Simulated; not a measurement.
Molecule: diaminoboranylethane, C2H9BN2, net charge 0, singlet state. SMILES: CCB(N)N

Atoms: C1, C2, B3, N4, N5, H6, H7, H8, H9, H10, H11, H12, H13, H14. Bonds: C1-C2, C1-H6, C1-H7, C1-H8, C2-B3, C2-H9, C2-H10, B3-N4, B3-N5, N4-H11, N4-H12, N5-H13, N5-H14.

Optimised bond lengths (Å) and angles (degrees) at several levels: HF/def2-TZVP with the program; SVWN5/def2-TZVP with the program; PBE/def2-TZVP with the program; r2SCAN/def2-TZVP with the program; B3LYP-D3(BJ)/def2-TZVP with the program; PBE0/def2-TZVP with the program; wB97X-V/def2-TZVP with the program.

```tsv
coordinate	HF/def2-TZVP	SVWN5/def2-TZVP	PBE/def2-TZVP	r2SCAN/def2-TZVP	B3LYP-D3(BJ)/def2-TZVP	PBE0/def2-TZVP	wB97X-V/def2-TZVP
C1-C2	1.530	1.512	1.533	1.529	1.531	1.524	1.531
C1-H6	1.085	1.102	1.100	1.093	1.092	1.093	(withheld)
C1-H7	1.086	1.104	1.102	1.095	1.093	1.094	(withheld)
C2-B3	1.597	1.576	1.596	1.588	1.590	1.589	(withheld)
C2-H9	1.090	1.107	1.105	1.098	1.097	1.098	(withheld)
B3-N4	1.418	1.411	1.426	1.420	1.420	1.417	(withheld)
B3-N5	1.415	1.408	1.423	1.417	1.416	1.414	(withheld)
N4-H11	0.991	1.014	1.012	1.004	1.004	1.003	(withheld)
C2-C1-H6	111.5	112.8	112.1	112.1	112.0	112.1	(withheld)
C2-C1-H7	111.5	111.4	111.5	111.3	111.4	111.5	111.3
```

Question: Some entries are withheld; supply them.

Answer: 
- C1-H6, wB97X-V/def2-TZVP: 1.094
- C1-H7, wB97X-V/def2-TZVP: 1.096
- C2-B3, wB97X-V/def2-TZVP: 1.594
- C2-H9, wB97X-V/def2-TZVP: 1.099
- B3-N4, wB97X-V/def2-TZVP: 1.423
- B3-N5, wB97X-V/def2-TZVP: 1.420
- N4-H11, wB97X-V/def2-TZVP: 1.005
- C2-C1-H6, wB97X-V/def2-TZVP: 111.9
